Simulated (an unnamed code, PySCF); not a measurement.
This unnamed-code input computes a CCSD(T)/cc-pVDZ energy:

Unnamed-code input:
```yaml
crystal:
  periodic: [false, false, false]
  atoms:
    - {symbol: F, position_ang: [0.53220193, 0.61564674, -0.07009052]}
    - {symbol: H, position_ang: [0.09619833, 0.17871984, -0.90952633]}
    - {symbol: H, position_ang: [0.26272477, 0.23647941, 0.86225648]}
    - {symbol: F, position_ang: [-0.09754500, -0.26290312, 2.00853203]}
    - {symbol: H, position_ang: [0.23644486, 0.05854649, 2.82773869]}
    - {symbol: F, position_ang: [-0.46809945, -0.39142964, -1.93403716]}
    - {symbol: H, position_ang: [-0.29438533, -0.12557155, -2.82010798]}
basis:
  gaussian:
    orbitals: cc-pVDZ
total_charge: 1
magnetization: {spin_polarized: false}
correlation: {method: ccsd_t, electrons: outside_noble_gas}
```

Task: Write an input for the same energy in PySCF and say what it gives.

Result: 
```python
from pyscf import gto, scf, mp, cc as ccmod

mol = gto.M(
    atom='''
    F     0.53220193    0.61564674   -0.07009052
    H     0.09619833    0.17871984   -0.90952633
    H     0.26272477    0.23647941    0.86225648
    F    -0.09754500   -0.26290312    2.00853203
    H     0.23644486    0.05854649    2.82773869
    F    -0.46809945   -0.39142964   -1.93403716
    H    -0.29438533   -0.12557155   -2.82010798
    ''',
    basis='cc-pvdz',
    charge=1,
    spin=0,
    verbose=4,
)

mf = scf.RHF(mol)
mf.conv_tol = 1e-10
mf.max_cycle = 100
mf.kernel()
mp2 = mp.MP2(mf, frozen=3).run()
cc = ccmod.CCSD(mf, frozen=3)
cc.max_cycle = 100
cc.kernel()
et = cc.ccsd_t()
print(f'E(CCSD(T)) = {cc.e_tot + et:.9f}')
```
It gives -300.99040 Eh, and the unnamed code -300.99040 Eh, a difference of 0.00 mEh.

It need not be the lowest isomer of its formula.
